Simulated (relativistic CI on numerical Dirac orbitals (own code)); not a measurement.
# Sensitivity of the levels of Sg⁵⁰⁺ to α and to the nuclear radius

Method of calculation: Dirac-Coulomb-Breit CI, separate exchange-only KLI orbitals for each configuration, derivatives by finite differences, unscaled Slater integrals, QED left out (own radial code, finite nucleus).

Configuration list (outside the closed core [Ar] 3d10): 4s2 4p6 4d10 4f10, 4s2 4p6 4d9 4f11, 4s2 4p5 4d10 4f11, 4s 4p6 4d10 4f11, 4p6 4d10 4f12, 4p6 4d10 4f10 5s2. Levels of other configurations are missing.

With x = (α/α₀)² − 1 an excitation energy changes as ω = ω₀ + qx; K = 2q/ω₀ is the relative enhancement. Terms are leading LS components, so labels can repeat. The field-shift factor is F = δν/δ⟨r²⟩ for the transition from the lowest level.

Lowest level 4s2 4p6 4d10 4f10 5I_8.

| Level | ω₀ (cm⁻¹) | q (cm⁻¹) | F (GHz/fm²) |
| --- | --- | --- | --- |
| 4s2 4p6 4d10 4f10 3G_5 | 63187 | 2295 | 3.38 |
| 4s2 4p6 4d10 4f10 3D_2 | 72855 | 1272 | 3.44 |
| 4s2 4p6 4d10 4f10 3H_6 | 107530 | 15830 | 8.44 |
| 4s2 4p6 4d10 4f10 3F_4 | 123329 | 13300 | 8.58 |
| 4s2 4p6 4d10 4f10 3F_4 | 130426 | 9205 | 8.19 |
| 4s2 4p6 4d10 4f10 1D_2 | 181672 | 24400 | 13.8 |
| 4s2 4p6 4d10 4f10 5I_7 | 216624 | 217300 | 56.5 |
| 4s2 4p6 4d10 4f10 5I_8 | 249327 | 206400 | 56.3 |
| 4s2 4p6 4d10 4f10 5F_5 | 275909 | 222500 | 60.3 |
| 4s2 4p6 4d10 4f10 3P_0 | 277543 | 41350 | 21.9 |
| 4s2 4p6 4d10 4f10 3G_4 | 278989 | 218000 | 59.6 |
| 4s2 4p6 4d10 4f10 5G_6 | 284053 | 220100 | 60.5 |
| 4s2 4p6 4d10 4f10 3L_9 | 288057 | 205000 | 58.3 |

At this charge energies of transitions that change n are usually good to better than 1 %, and those within a shell (Δn = 0) to a few per cent.

Problem. Which transition from the lowest level has the largest |K|?

Solution. 4s2 4p6 4d10 4f10 5I_7 at 216624 cm⁻¹, K = 2.01.
